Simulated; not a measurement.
U+, 91 electrons, occupied as [Rn] 5f3 7s2.

All-electron calculation, Dirac Kohn-Sham, PBEsol, spin-unpolarised, spherical densities, finite nucleus; open shells are shared between the two j in proportion to 2j + 1; Fermi nuclear charge, rms radius 5.8571 fm. Program: a radial shooting solver on a logarithmic mesh with Libxc functionals.

Energy parts (Ry):
total: -56115.5509
kinetic: 68606.6846
electron-nucleus: -144673.0997
Hartree: 20893.2976
exchange-correlation: -942.4335

Orbitals (lengths in bohr, moments of r in powers of bohr; <r^-3> diverges for s and p1/2; r(90%) holds 90 % of the orbital's charge):
orbital     occ.  eigenvalue (Ry)  <r^-3>  r(90%)  small-component weight
1s1/2          2        -8497.620       -  0.0253                1.27e-01
2s1/2          2        -1587.655       -  0.0895                3.00e-02
2p1/2          2        -1532.751       -  0.0775                3.02e-02
2p3/2          4        -1251.641   35320  0.0910                2.55e-02
3s1/2          2        -401.1686       -   0.217                1.03e-02
3p1/2          2        -375.8064       -   0.209                1.03e-02
3p3/2          4        -311.0470    8758   0.235                8.89e-03
3d3/2          4        -270.2018    1559   0.210                8.78e-03
3d5/2          6        -257.0530    1200   0.217                8.44e-03
4s1/2          2        -102.5719       -   0.459                3.73e-03
4p1/2          2        -91.07349       -   0.462                3.64e-03
4p3/2          4        -74.18442    2309   0.513                3.11e-03
4d3/2          4        -55.68698   385.5   0.521                2.90e-03
4d5/2          6        -52.57907   288.7   0.537                2.77e-03
4f5/2          6        -28.26599   71.16   0.546                2.43e-03
4f7/2          8        -27.45636   66.60   0.554                2.38e-03
5s1/2          2        -23.19882       -   0.943                1.20e-03
5p1/2          2        -18.72197       -   0.989                1.11e-03
5p3/2          4        -14.72076   544.8    1.10                9.25e-04
5d3/2          4         -8.13400   74.90    1.26                7.32e-04
5d5/2          6         -7.54091   55.29    1.31                6.92e-04
6s1/2          2         -4.04178       -    2.09                2.92e-04
6p1/2          2         -2.74355       -    2.36                2.34e-04
6p3/2          4         -2.08207   86.54    2.71                1.80e-04
5f5/2    1.28571         -0.81298   5.825    2.34                3.00e-04
5f7/2    1.71429         -0.75061   5.283    2.43                2.85e-04
7s1/2          2         -0.73138       -    5.26                4.70e-05

The highest occupied level is 7s1/2 at -9.951 eV. The density falls to 0.001 e/bohr^3 at r = 4.98 bohr.

Time and hardware: the calculation behind this needed 0.27 s of wall time on one thread (processor not recorded).
